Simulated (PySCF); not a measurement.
PySCF job for CH8BNO2Si, SMILES C[SiH2]NB(O)O, PBE/def2-TZVP. Geometry optimised at r2SCAN-D4/def2-SVP. This is a generated structure with no PubChem entry under its InChIKey; it may be hypothetical. Other conformers were not sampled.

```python
import numpy as np
from pyscf import gto, scf, dft, lo
from pyscf.data import radii
from pyscf.prop.polarizability import rks as pol

mol = gto.M(
    atom='''
    Si   -1.17404949    0.90310116    0.22942678
    C    -2.47900854   -0.43890958    0.17617702
    N     0.40548829    0.31581540    0.69335100
    B     1.34510074   -0.35784716   -0.17278450
    O     2.45733605   -1.00756573    0.29550062
    O     1.16690040   -0.40076711   -1.53052620
    H    -1.57085056    1.98119585    1.18436300
    H    -1.04415915    1.49170871   -1.14466280
    H    -2.61963165   -0.89884205    1.16757972
    H    -2.18052797   -1.23519280   -0.52501126
    H    -3.45155665   -0.03958017   -0.15529212
    H     0.63513283    0.36928755    1.68213550
    H     2.51256479   -1.02353609    1.25563503
    H     0.47195889    0.19019071   -1.84311412
    ''',
    basis='def2-TZVP',
    charge=0,
    spin=0,
    max_memory=1600,
    verbose=4,
)
mf = dft.RKS(mol, xc='pbe').density_fit(auxbasis='def2-universal-jkfit')
mf.grids.level = 3
mf.conv_tol = 1e-10
mf.max_cycle = 100
mf.kernel()
mf.analyze()

dm = mf.make_rdm1()
dma, dmb = (dm[0], dm[1]) if dm.ndim == 3 else (dm / 2, dm / 2)
S, Zs, sl = mol.intor('int1e_ovlp'), mol.atom_charges(), mol.aoslice_by_atom()[:, 2:]
def atom_sum(d, blocks=sl):
    return np.array([d[p0:p1].sum() for p0, p1 in blocks])
pop = {'Mulliken': (atom_sum(np.diag(dma @ S)), atom_sum(np.diag(dmb @ S)))}
for name, c in (('lowdin', lo.orth_ao(mol, 'lowdin', pre_orth_ao=None)), ('meta_lowdin', lo.orth_ao(mol, 'meta_lowdin'))):
    c = S @ c
    pop[name] = (atom_sum(np.diag(c.T @ dma @ c)), atom_sum(np.diag(c.T @ dmb @ c)))
orbo = mf.mo_coeff[:, mf.mo_occ > 0]
c = S @ lo.vec_lowdin(lo.iao.iao(mol, orbo), S)
ref = lo.iao.reference_mol(mol).aoslice_by_atom()[:, 2:]
pop['IAO'] = (atom_sum(np.diag(c.T @ dma @ c), ref), atom_sum(np.diag(c.T @ dmb @ c), ref))
for name, (a, b) in pop.items():
    print(name, 'charges', (Zs - a - b).round(4), 'spin', (a - b).round(4))
PS, RS = (dma + dmb) @ S, (dma - dmb) @ S
mayer = np.array([[(PS[a:b, c:d] * PS[c:d, a:b].T + RS[a:b, c:d] * RS[c:d, a:b].T).sum() for c, d in sl] for a, b in sl])
c = S @ lo.orth_ao(mol, 'lowdin', pre_orth_ao=None)
wa, wb = c.T @ dma @ c, c.T @ dmb @ c
wiberg = np.array([[2 * (wa[a:b, e:f]**2 + wb[a:b, e:f]**2).sum() for e, f in sl] for a, b in sl])
for i in range(mol.natm):
    for j in range(i):
        if max(mayer[i, j], wiberg[i, j]) > 0.1:
            print(f'bond order {mol.atom_symbol(j)}{j + 1}-{mol.atom_symbol(i)}{i + 1}: Mayer {mayer[i, j]:.3f}, Wiberg (Lowdin) {wiberg[i, j]:.3f}')
# multipoles about the centre of nuclear charge
Zn = np.array([gto.charge(mol.atom_pure_symbol(i)) for i in range(mol.natm)])
O = Zn @ mol.atom_coords() / Zn.sum()
R = mol.atom_coords() - O
with mol.with_common_orig(O):
    r, rr = mol.intor('int1e_r'), mol.intor('int1e_rr').reshape(3, 3, mol.nao, mol.nao)
dip = (Zs @ R - np.einsum('xij,ij->x', r, dma + dmb)) * 2.541746473
q2 = np.einsum('a,ax,ay->xy', Zs, R, R) - np.einsum('xyij,ij->xy', rr, dma + dmb)
quad = (1.5 * q2 - 0.5 * np.trace(q2) * np.eye(3)) * 1.3450342
print('dipole / D', dip.round(4), 'traceless quadrupole (Buckingham) / D A', quad.round(4))
# charges fitted to the electrostatic potential on shells of 1.4 to 2.0 van der Waals radii
rv = radii.VDW[Zn]
leb = dft.LebedevGrid.MakeAngularGrid(50)[:, :3]
pts = np.vstack([p for s in (1.4, 1.6, 1.8, 2.0) for i in range(mol.natm) for p in [mol.atom_coord(i) + s * rv[i] * leb]
                 for p in [p[(np.linalg.norm(p[:, None] - mol.atom_coords(), axis=2) >= s * rv - 1e-6).all(1)]]])
A = 1 / np.linalg.norm(pts[:, None] - mol.atom_coords(), axis=2)
V = A @ Zs - np.hstack([np.einsum('gij,ij->g', mol.intor('int1e_grids', grids=p), dma + dmb) for p in np.array_split(pts, 40)])
n = mol.natm
esp = np.linalg.solve(np.block([[A.T @ A, np.ones((n, 1))], [np.ones((1, n)), np.zeros((1, 1))]]), np.r_[A.T @ V, mol.charge])[:n]
print('ESP charges', esp.round(4))
p = pol.Polarizability(mf)
p.max_cycle_cphf = 60
try:
    alpha = p.polarizability()
except RuntimeError as err:
    print('polarisability failed:', err)
```

Output:

```
PySCF version 2.14.0

[INPUT] verbose = 4
[INPUT] num. atoms = 14
[INPUT] num. electrons = 56
[INPUT] charge = 0
[INPUT] spin (= nelec alpha-beta = 2S) = 0
[INPUT] symmetry False subgroup None
[INPUT] Mole.unit = angstrom
[INPUT] Symbol           X                Y                Z      unit          X                Y                Z       unit  Magmom
[INPUT]  1 Si    -1.174049490000   0.903101160000   0.229426780000 AA   -2.218631992785   1.706613855177   0.433553779841 Bohr   0.0
[INPUT]  2 C     -2.479008540000  -0.438909580000   0.176177020000 AA   -4.684647201058  -0.829418899648   0.332926317242 Bohr   0.0
[INPUT]  3 N      0.405488290000   0.315815400000   0.693351000000 AA    0.766261814818   0.596804611920   1.310243498193 Bohr   0.0
[INPUT]  4 B      1.345100740000  -0.357847160000  -0.172784500000 AA    2.541872008550  -0.676233126853  -0.326515383570 Bohr   0.0
[INPUT]  5 O      2.457336050000  -1.007565730000   0.295500620000 AA    4.643692130521  -1.904023282197   0.558415241439 Bohr   0.0
[INPUT]  6 O      1.166900400000  -0.400767110000  -1.530526200000 AA    2.205122170645  -0.757340077633  -2.892275344471 Bohr   0.0
[INPUT]  7 H     -1.570850560000   1.981195850000   1.184363000000 AA   -2.968477341020   3.743917555625   2.238121702068 Bohr   0.0
[INPUT]  8 H     -1.044159150000   1.491708710000  -1.144662800000 AA   -1.973174823959   2.818920919528  -2.163099196978 Bohr   0.0
[INPUT]  9 H     -2.619631650000  -0.898842050000   1.167579720000 AA   -4.950386365742  -1.698565303743   2.206405899396 Bohr   0.0
[INPUT] 10 H     -2.180527970000  -1.235192800000  -0.525011260000 AA   -4.120600670254  -2.334176103035  -0.992127493713 Bohr   0.0
[INPUT] 11 H     -3.451556650000  -0.039580170000  -0.155292120000 AA   -6.522496771921  -0.074795681264  -0.293459576103 Bohr   0.0
[INPUT] 12 H      0.635132830000   0.369287550000   1.682135500000 AA    1.200227101420   0.697852330712   3.178775399408 Bohr   0.0
[INPUT] 13 H      2.512564790000  -1.023536090000   1.255635030000 AA    4.748059323325  -1.934202888708   2.372806319110 Bohr   0.0
[INPUT] 14 H      0.471958890000   0.190190710000  -1.843114120000 AA    0.891873044154   0.359408353337  -3.482980903119 Bohr   0.0

nuclear repulsion = 292.71780516244
number of shells = 100
number of NR pGTOs = 357
number of NR cGTOs = 240
basis = def2-TZVP
ecp = {}


[settings echo left out]
init E= -562.585843770564
  HOMO = -0.323252552328614  LUMO = -0.0532068667462765  gap/eV = 7.34832
cycle= 1 E= -562.009631155674  delta_E= 0.576  |g|= 1.21  |ddm|= 2.76
  HOMO = -0.0664833468257204  LUMO = 0.00285353706188453  gap/eV = 1.88675
cycle= 2 E= -561.136886420453  delta_E= 0.873  |g|= 2.39  |ddm|= 4.06
  HOMO = -0.219246848261676  LUMO = -0.0243038667703395  gap/eV = 5.30467
cycle= 3 E= -562.273426514363  delta_E= -1.14  |g|= 0.253  |ddm|= 3.53
  HOMO = -0.246339794382771  LUMO = -0.0280458529183879  gap/eV = 5.94008
cycle= 4 E= -562.282394503803  delta_E= -0.00897  |g|= 0.162  |ddm|= 0.282
  HOMO = -0.230383863206457  LUMO = -0.0247069525887531  gap/eV = 5.59675
cycle= 5 E= -562.287571073477  delta_E= -0.00518  |g|= 0.035  |ddm|= 0.114
  HOMO = -0.232684074070879  LUMO = -0.0248456331072143  gap/eV = 5.65557
cycle= 6 E= -562.287846955175  delta_E= -0.000276  |g|= 0.0128  |ddm|= 0.0319
  HOMO = -0.232080831026488  LUMO = -0.0246898788485817  gap/eV = 5.64340
cycle= 7 E= -562.287885232018  delta_E= -3.83e-05  |g|= 0.0025  |ddm|= 0.0104
  HOMO = -0.232082513409906  LUMO = -0.0247071498494707  gap/eV = 5.64297
cycle= 8 E= -562.287886934997  delta_E= -1.7e-06  |g|= 0.000538  |ddm|= 0.00305
  HOMO = -0.232089010538043  LUMO = -0.0247110444240917  gap/eV = 5.64304
cycle= 9 E= -562.287887002026  delta_E= -6.7e-08  |g|= 0.000138  |ddm|= 0.000641
  HOMO = -0.232098242266012  LUMO = -0.0247157447643342  gap/eV = 5.64317
cycle= 10 E= -562.287887005936  delta_E= -3.91e-09  |g|= 6.85e-05  |ddm|= 0.000163
  HOMO = -0.232099099673703  LUMO = -0.0247154511159115  gap/eV = 5.64320
cycle= 11 E= -562.287887006727  delta_E= -7.91e-10  |g|= 3.17e-05  |ddm|= 5.59e-05
  HOMO = -0.232098337784456  LUMO = -0.0247148905255082  gap/eV = 5.64319
cycle= 12 E= -562.287887006909  delta_E= -1.82e-10  |g|= 6.38e-06  |ddm|= 2.32e-05
  HOMO = -0.232097749397602  LUMO = -0.0247147347692104  gap/eV = 5.64318
cycle= 13 E= -562.287887006919  delta_E= -1.02e-11  |g|= 8.29e-07  |ddm|= 5.65e-06
  HOMO = -0.232097892826521  LUMO = -0.0247147772208177  gap/eV = 5.64318
Extra cycle  E= -562.287887006919  delta_E= 3.41e-13  |g|= 1.46e-06  |ddm|= 1.64e-06
converged SCF energy = -562.287887006919
**** SCF Summaries ****
Total Energy =                        -562.287887006918709
Nuclear Repulsion Energy =             292.717805162439504
One-electron Energy =                -1355.143306381477942
Two-electron Energy =                  500.137614212119729
Two-electron Coulomb Energy =          557.293226374159531
DFT Exchange-Correlation Energy =      -57.155612162039809
[...]
pop of  2 N 3dz^2         0.00129
pop of  2 N 3dxz          0.00027
pop of  2 N 3dx2-y2       0.00110
pop of  2 N 4dxy          0.00031
pop of  2 N 4dyz          0.00009
pop of  2 N 4dz^2         0.00021
pop of  2 N 4dxz          0.00019
pop of  2 N 4dx2-y2       0.00027
pop of  2 N 4f-3          0.00039
pop of  2 N 4f-2          0.00032
pop of  2 N 4f-1          0.00013
pop of  2 N 4f+0          0.00050
pop of  2 N 4f+1          0.00023
pop of  2 N 4f+2          0.00015
pop of  2 N 4f+3          0.00032
pop of  3 B 1s            1.99953
pop of  3 B 2s            0.63295
pop of  3 B 3s            0.00671
pop of  3 B 4s            0.00057
pop of  3 B 5s            0.00119
pop of  3 B 2px           0.63758
pop of  3 B 2py           0.61081
pop of  3 B 2pz           0.63677
pop of  3 B 3px           0.01008
pop of  3 B 3py           0.00624
pop of  3 B 3pz           0.01352
pop of  3 B 4px           0.00178
pop of  3 B 4py           0.00097
pop of  3 B 4pz           0.00227
pop of  3 B 3dxy          0.00238
pop of  3 B 3dyz          0.00496
pop of  3 B 3dz^2         0.00241
pop of  3 B 3dxz          0.00406
pop of  3 B 3dx2-y2       0.00460
pop of  3 B 4dxy          0.00043
pop of  3 B 4dyz          0.00040
pop of  3 B 4dz^2         0.00066
pop of  3 B 4dxz          0.00047
pop of  3 B 4dx2-y2       0.00038
pop of  3 B 4f-3          0.00074
pop of  3 B 4f-2          0.00064
pop of  3 B 4f-1          0.00029
pop of  3 B 4f+0          0.00051
pop of  3 B 4f+1          0.00037
pop of  3 B 4f+2          0.00024
pop of  3 B 4f+3          0.00038
pop of  4 O 1s            1.99993
pop of  4 O 2s            1.57286
pop of  4 O 3s            0.00335
pop of  4 O 4s            0.00099
pop of  4 O 5s            0.00003
pop of  4 O 2px           1.70686
pop of  4 O 2py           1.76669
pop of  4 O 2pz           1.43246
pop of  4 O 3px           0.00352
pop of  4 O 3py           0.00340
pop of  4 O 3pz           0.00595
pop of  4 O 4px           0.00025
pop of  4 O 4py           0.00018
pop of  4 O 4pz           0.00030
pop of  4 O 3dxy          0.00286
pop of  4 O 3dyz          0.00101
pop of  4 O 3dz^2         0.00377
pop of  4 O 3dxz          0.00145
pop of  4 O 3dx2-y2       0.00199
pop of  4 O 4dxy          0.00032
pop of  4 O 4dyz          0.00009
pop of  4 O 4dz^2         0.00018
pop of  4 O 4dxz          0.00014
pop of  4 O 4dx2-y2       0.00018
pop of  4 O 4f-3          0.00019
pop of  4 O 4f-2          0.00015
pop of  4 O 4f-1          0.00006
pop of  4 O 4f+0          0.00061
pop of  4 O 4f+1          0.00009
pop of  4 O 4f+2          0.00008
pop of  4 O 4f+3          0.00008
pop of  5 O 1s            1.99993
pop of  5 O 2s            1.56992
pop of  5 O 3s            0.00319
pop of  5 O 4s            0.00091
pop of  5 O 5s            0.00003
pop of  5 O 2px           1.63648
pop of  5 O 2py           1.68455
pop of  5 O 2pz           1.59096
pop of  5 O 3px           0.00475
pop of  5 O 3py           0.00362
pop of  5 O 3pz           0.00443
pop of  5 O 4px           0.00023
pop of  5 O 4py           0.00023
pop of  5 O 4pz           0.00022
pop of  5 O 3dxy          0.00355
pop of  5 O 3dyz          0.00127
pop of  5 O 3dz^2         0.00373
pop of  5 O 3dxz          0.00114
pop of  5 O 3dx2-y2       0.00137
pop of  5 O 4dxy          0.00027
pop of  5 O 4dyz          0.00009
pop of  5 O 4dz^2         0.00037
pop of  5 O 4dxz          0.00009
pop of  5 O 4dx2-y2       0.00011
pop of  5 O 4f-3          0.00020
pop of  5 O 4f-2          0.00019
pop of  5 O 4f-1          0.00007
pop of  5 O 4f+0          0.00047
pop of  5 O 4f+1          0.00016
pop of  5 O 4f+2          0.00004
pop of  5 O 4f+3          0.00011
pop of  6 H 1s            1.09144
pop of  6 H 2s            0.00299
pop of  6 H 3s            0.00061
pop of  6 H 2px           0.00032
pop of  6 H 2py           0.00166
pop of  6 H 2pz           0.00142
pop of  7 H 1s            1.11226
pop of  7 H 2s            0.00270
pop of  7 H 3s            0.00093
pop of  7 H 2px           0.00014
pop of  7 H 2py           0.00066
pop of  7 H 2pz           0.00266
pop of  8 H 1s            0.86079
pop of  8 H 2s            0.00378
pop of  8 H 3s            0.00233
pop of  8 H 2px           0.00008
pop of  8 H 2py           0.00017
pop of  8 H 2pz           0.00040
pop of  9 H 1s            0.85680
pop of  9 H 2s            0.00385
pop of  9 H 3s            0.00240
pop of  9 H 2px           0.00011
pop of  9 H 2py           0.00035
pop of  9 H 2pz           0.00021
pop of  10 H 1s           0.85760
pop of  10 H 2s           0.00357
pop of  10 H 3s           0.00232
pop of  10 H 2px          0.00047
pop of  10 H 2py          0.00016
pop of  10 H 2pz          0.00008
pop of  11 H 1s           0.75583
pop of  11 H 2s           0.00450
pop of  11 H 3s           0.00381
pop of  11 H 2px          0.00052
pop of  11 H 2py          0.00127
pop of  11 H 2pz          0.00057
pop of  12 H 1s           0.64127
pop of  12 H 2s           0.00677
pop of  12 H 3s           0.00596
pop of  12 H 2px          0.00131
pop of  12 H 2py          0.00161
pop of  12 H 2pz          0.00075
pop of  13 H 1s           0.64093
pop of  13 H 2s           0.00651
pop of  13 H 3s           0.00573
pop of  13 H 2px          0.00134
pop of  13 H 2py          0.00146
pop of  13 H 2pz          0.00113
 [note: PySCF takes these on meta-Lowdin orbitals]
 ** Mulliken atomic charges  **
charge of    0Si =      0.71145
charge of    1C =     -0.61359
charge of    2N =     -0.59578
charge of    3B =      0.41513
charge of    4O =     -0.51000
charge of    5O =     -0.51267
charge of    6H =     -0.09845
charge of    7H =     -0.11936
charge of    8H =      0.13245
charge of    9H =      0.13627
charge of   10H =      0.13581
charge of   11H =      0.23351
charge of   12H =      0.34233
charge of   13H =      0.34291
Dipole moment(X, Y, Z, Debye): -1.97478,  0.71165,  2.51395
Mulliken charges [ 0.2171 -0.4387 -0.3555  0.2384 -0.3796 -0.3837 -0.0321 -0.0442  0.1288
  0.1409  0.132   0.1907  0.2952  0.2906] spin [0. 0. 0. 0. 0. 0. 0. 0. 0. 0. 0. 0. 0. 0.]
lowdin charges [ 0.2074 -0.4668  0.0313 -1.1003  0.1962  0.202  -0.0294 -0.026   0.1315
  0.1362  0.1331  0.193   0.1987  0.1932] spin [0. 0. 0. 0. 0. 0. 0. 0. 0. 0. 0. 0. 0. 0.]
meta_lowdin charges [ 0.7114 -0.6136 -0.5958  0.4151 -0.51   -0.5127 -0.0985 -0.1194  0.1325
  0.1363  0.1358  0.2335  0.3423  0.3429] spin [0. 0. 0. 0. 0. 0. 0. 0. 0. 0. 0. 0. 0. 0.]
IAO charges [ 0.875  -0.749  -0.729   0.4945 -0.5467 -0.5513 -0.1243 -0.1473  0.1608
  0.1647  0.164   0.2663  0.361   0.3614] spin [0. 0. 0. 0. 0. 0. 0. 0. 0. 0. 0. 0. 0. 0.]
bond order Si1-C2: Mayer 0.997, Wiberg (Lowdin) 1.254
bond order Si1-N3: Mayer 1.095, Wiberg (Lowdin) 1.296
bond order Si1-B4: Mayer 0.060, Wiberg (Lowdin) 0.257
bond order N3-B4: Mayer 1.180, Wiberg (Lowdin) 1.592
bond order N3-O5: Mayer -0.015, Wiberg (Lowdin) 0.106
bond order B4-O5: Mayer 1.332, Wiberg (Lowdin) 1.964
bond order N3-O6: Mayer -0.026, Wiberg (Lowdin) 0.105
bond order B4-O6: Mayer 1.315, Wiberg (Lowdin) 1.956
bond order Si1-H7: Mayer 0.946, Wiberg (Lowdin) 0.916
bond order Si1-H8: Mayer 0.930, Wiberg (Lowdin) 0.889
bond order C2-H9: Mayer 0.943, Wiberg (Lowdin) 0.900
bond order C2-H10: Mayer 0.944, Wiberg (Lowdin) 0.896
bond order C2-H11: Mayer 0.938, Wiberg (Lowdin) 0.898
bond order N3-H12: Mayer 0.903, Wiberg (Lowdin) 0.842
bond order B4-H12: Mayer 0.021, Wiberg (Lowdin) 0.126
bond order B4-H13: Mayer 0.025, Wiberg (Lowdin) 0.148
bond order O5-H13: Mayer 0.887, Wiberg (Lowdin) 0.958
bond order B4-H14: Mayer 0.021, Wiberg (Lowdin) 0.147
bond order O6-H14: Mayer 0.872, Wiberg (Lowdin) 0.944
dipole / D [-1.9748  0.7117  2.5139] traceless quadrupole (Buckingham) / D A [[-3.7122  3.6572  9.9652]
 [ 3.6572 -3.3258 -4.7209]
 [ 9.9652 -4.7209  7.038 ]]
ESP charges [ 0.7431 -0.6545 -1.0152  0.7858 -0.6347 -0.6195 -0.1406 -0.1654  0.1761
  0.1755  0.1511  0.4017  0.3943  0.4022]
Isotropic polarizability 69.3186063179
Polarizability anisotropy 14.5755843733
 [note: in bohr^3; PySCF forms this anisotropy from the diagonal elements alone, so it depends on the axes. The off-diagonal elements (xy -5.43, xz -0.99, yz 0.92) make the rotationally invariant anisotropy larger]
```

The calculation finished and met its thresholds.

Cost: roughly 100 core-seconds.
